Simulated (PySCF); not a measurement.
How many f electrons in CmSi?

Unrestricted PBE0; PySCF, spin-free X2C with a Gaussian nucleus, basis sets Cm ANO-RCC-VDZP, Si ANO-RCC-VDZP. The search starts from ions with several 5f fillings and holds each by maximum overlap.

The lowest solution has 2Ms+1 = 11, about 7.0 5f electrons, near 2.74 Å.

The lowest solution of each spin and filling, followed along the bond (rough minima from three points):

```
2Ms+1  5f population  ⟨S²⟩ at the start  R at minimum (Å)  Te (eV)
   11           7.01              30.02              2.74     0.00
    9           7.08              20.24              2.58     0.49
    7           7.11              13.45              2.60     0.53
```

Solutions at the starting distance of 2.625 Å, counted from the lowest; the search is not exhaustive:

```json
{"2Ms+1": "11", "5f population": "7.01", "E (eV)": "0.00", "⟨S²⟩": "30.02", "⟨Lz²⟩": "0.0", "μ (D)": "-3.75"}
{"2Ms+1": "9", "5f population": "7.08", "E (eV)": "0.45", "⟨S²⟩": "20.24", "⟨Lz²⟩": "1.1", "μ (D)": "-4.85"}
{"2Ms+1": "7", "5f population": "7.11", "E (eV)": "0.49", "⟨S²⟩": "13.45", "⟨Lz²⟩": "1.0", "μ (D)": "-4.90"}
{"2Ms+1": "11", "5f population": "7.05", "E (eV)": "0.66", "⟨S²⟩": "30.11", "⟨Lz²⟩": "1.1", "μ (D)": "-5.77"}
```

Partly filled real f orbitals mix terms, so no term symbols are given. A positive dipole means Cm(−)Si(+).

These are scalar-relativistic numbers at best; spin–orbit coupling would shift them, the dissociation energy most. The state is the lowest single determinant that the PBE0 search found; with open d or f shells the true ground state can be another one.

A run of the PySCF calculation behind this (2 atoms in its input) took 9.9 min (wall time) on 2 threads of AMD EPYC 7R43 (Zen 3). The host was shared with other jobs.
